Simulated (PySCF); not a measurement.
Gas-phase equilibrium of 1 mol SF₆, 0.17 mol O₂ at 800 K and 0.0100 bar, among 22 species (S₂O, SO₂, SF₆, O₂, F₂, O, S₂, SF, SOF₂, S₆, F, FO, O₃, SO, S₈, SF₂, S, SF₃, F₂O, SF₄, SF₅, SO₃). Only gases are allowed; each row takes one source of thermochemistry for all species, and Cantera finds the minimum.

Energies from PySCF (xtb for GFN2), thermal terms from the rigid-rotor harmonic-oscillator model, ideal gas at 1 bar. S°(298 K) at PBE0/def2-TZVP differs from the NASA 1993 table for SF₄ (-5 J/mol/K); whether the harmonic model or the table's entry is off was not settled. † marks an energy on the PBE0/def2-TZVP geometry and frequencies; other levels use their own. CCSD(T) freezes the core. Open shells (unrestricted) among the columns below: O₂ (multiplicity 3), F (multiplicity 2, electronic degeneracy 6); the rest are closed-shell singlets. GFN2 has no spin-polarisation term. Spin-orbit splitting is ignored; it lowers the true energy and changes the entropy of F. CCSD(T) isn't extrapolated to the basis-set limit. The harmonic model lacks anharmonicity and excited electronic states, which grow with temperature; levels with a mode under 35 cm⁻¹ are left out. Strong static correlation: O₃. Warning, large T1 diagnostic: O₃ (CCSD(T)/def2-SVP†).

Molecules larger than those listed are left out. Table species left out: FO2, FS2F (FSSF), SO2F2, S2F2 (SSF2).

With BLYP/def2-TZVP† thermochemistry: SF₆ 0.85, F 2.0e-5, O₂ 0.15, SOF₂ 2.8e-7, O₃ <1e-12, SF₄ 2.4e-5, SF₂ <1e-12.

Q: How far does the composition move with the other sources (CCSD(T)/def2-SVP†, GFN2-xTB, HF/def2-TZVP†, PBE/def2-TZVP†, ωB97M-V/def2-TZVP†)?

A: 
```tsv
thermochemistry	x SF₆	x F	x O₂	x SOF₂	x O₃	x SF₄	x SF₂
BLYP/def2-TZVP†	0.85	2.0e-5	0.15	2.8e-7	<1e-12	2.4e-5	<1e-12
CCSD(T)/def2-SVP†	0.85	0.00027	0.15	6.6e-5	<1e-12	4.4e-6	6.7e-12
GFN2-xTB	0.90	5.7e-8	2.5e-6	1.7e-9	0.10	7.5e-9	<1e-12
HF/def2-TZVP†	0.18	0.64	<1e-12	0.12	<1e-12	0.033	0.021
PBE/def2-TZVP†	0.85	6.5e-7	0.15	3.4e-8	<1e-12	5.1e-7	<1e-12
ωB97M-V/def2-TZVP†	0.85	2.7e-6	0.15	6.5e-7	<1e-12	5.3e-8	<1e-12
```
The most sensitive of these is O₂: it spans a factor of 10^11.2 over these rows; at this temperature one factor of ten is RT ln 10 = 15 kJ/mol.
